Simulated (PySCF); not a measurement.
**First hyperpolarisability: SMILES O=S(/C=C/C=C)(C)=O, C5H8O2S**

Geometry (Å), atoms numbered from 1 in this order:
```xyz
16

C     3.1066   -0.9482    0.7667
C     2.2671   -0.2161    0.0410
C     0.8431   -0.4598    0.0063
C    -0.0347    0.2300   -0.7110
S    -1.7630   -0.2125   -0.6420
C    -2.5026    1.1575    0.2971
O    -1.9061   -1.4177    0.1287
O    -2.3021   -0.1880   -1.9747
H     4.1654   -0.7558    0.7797
H     2.7573   -1.7699    1.3701
H     2.6310    0.6030   -0.5649
H     0.4609   -1.2736    0.6096
H     0.2005    1.0417   -1.3760
H    -2.0151    1.1990    1.2623
H    -3.5586    0.9478    0.4130
H    -2.3573    2.0716   -0.2633
```

Computed with PySCF 2.14.0, quadratic response CAM-B3LYP/aug-cc-pVDZ first hyperpolarisability, Taylor convention, gas phase. Geometry: GFN2-xTB.

(1) Give β for the processes computed.

(2) Which lowest excitations, dipole and polarisabilities go with it?

## Answers

(1) In 10⁻³⁰ esu, Taylor convention; the vector part is βᵢ = ⅓ Σⱼ (βᵢⱼⱼ + βⱼᵢⱼ + βⱼⱼᵢ); β∥ is 3/5 of the vector part along the dipole, the dipole points from − to +:
| process | λ (nm) | β vector norm | β∥ | β HRS | depolarisation ratio |
| --- | --- | --- | --- | --- | --- |
| static β(0;0,0) | ∞ | 1.18 | -0.50 | 0.54 | 3.71 |
| second harmonic β(−2ω;ω,ω) | 1064 | 1.35 | -0.51 | 0.64 | 3.55 |
| Pockels β(−ω;ω,0) | 1064 | 1.23 | -0.50 | – | – |
| second harmonic β(−2ω;ω,ω) | 800 | 1.53 | -0.51 | 0.74 | 3.41 |
| Pockels β(−ω;ω,0) | 800 | 1.27 | -0.51 | – | – |

(2) S1 5.64 eV (f = 0.692); S2 5.88 eV (f = 0.147); S3 6.44 eV (f = 0.035); dipole 5.28 D; isotropic α 96.3 au static, 97.6 au at 1064 nm, 98.8 au at 800 nm, 102.4 au at 532 nm, 108.6 au at 400 nm.

Run time: the PySCF run behind this (16 atoms in its input) took 63 s on one thread of Arm Neoverse V2, with a peak memory of 1.3 GiB. The host was shared with other jobs, which can slow a run.
